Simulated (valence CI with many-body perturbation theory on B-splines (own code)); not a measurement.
Missing levels of Fl⁴¹⁺

Level of theory: configuration interaction combined with many-body perturbation theory (CI+MBPT): five valence electrons over a frozen Dirac-Fock core [Xe] 4f14, radial functions for each j: 7 s, 7 p, 8 d, 6 f, 4 g, 1 h, with the one-electron correlation potential Σ1 (screened to all orders), the two-electron term Σ2, the three-electron term Σ3, Breit, model QED; selected single and double excitations, second order for the rest (own B-spline code, finite nucleus).

No measured spectrum was set against this ion. As an estimate, large intervals hold to a few tenths of a per cent, small ones and those within an open d or f shell to about a per cent. The list stops below the first excitations out of the core. Only levels of the ground parity were solved; by the run's estimate the other parity begins above the list, which can be wrong where configurations are misplaced. The start configuration was taken from a lighter ion of the sequence.

```
                      Level  E (eV)
      (5d3/2^4 5d5/2) J=5/2   0.000
(5d3/2^3 5d5/2^2) J=5/2 [a]       ?
(5d3/2^3 5d5/2^2) J=7/2 [a]  43.302
(5d3/2^3 5d5/2^2) J=3/2 [a]       ?
   (5d3/2^3 5d5/2^2) J=11/2  44.277
    (5d3/2^3 5d5/2^2) J=9/2  45.787
(5d3/2^3 5d5/2^2) J=5/2 [b]  46.981
(5d3/2^3 5d5/2^2) J=7/2 [b]  48.310
    (5d3/2^3 5d5/2^2) J=1/2  48.411
(5d3/2^3 5d5/2^2) J=3/2 [b]  54.403
(5d3/2^2 5d5/2^3) J=5/2 [a]  82.357
(5d3/2^2 5d5/2^3) J=7/2 [a]       ?
   (5d3/2^2 5d5/2^3) J=11/2  86.096
(5d3/2^2 5d5/2^3) J=9/2 [a]       ?
(5d3/2^2 5d5/2^3) J=1/2 [a]  87.640
   (5d3/2^2 5d5/2^3) J=13/2  88.214
(5d3/2^2 5d5/2^3) J=3/2 [a]  88.464
(5d3/2^2 5d5/2^3) J=5/2 [b]       ?
(5d3/2^2 5d5/2^3) J=9/2 [b]       ?
(5d3/2^2 5d5/2^3) J=7/2 [b]  91.449
```

Levels are named by their leading jj configuration (3d3/2^4 stands for four electrons in 3d with j = 3/2), which in mixed levels can hold well under half, so a name can repeat and another be missing. Letters in brackets count levels of one name in rising energy.

The levels stand in rising order. What does the calculation give for the missing energies?

(5d3/2^3 5d5/2^2) J=5/2 [a] 39.510; (5d3/2^3 5d5/2^2) J=3/2 [a] 43.843; (5d3/2^2 5d5/2^3) J=7/2 [a] 85.464; (5d3/2^2 5d5/2^3) J=9/2 [a] 86.499; (5d3/2^2 5d5/2^3) J=5/2 [b] 88.681; (5d3/2^2 5d5/2^3) J=9/2 [b] 90.860.

Time and hardware: the calculation behind this took 5.2 min on one thread of Arm Neoverse V1. The host was shared with other jobs, which can slow a run.
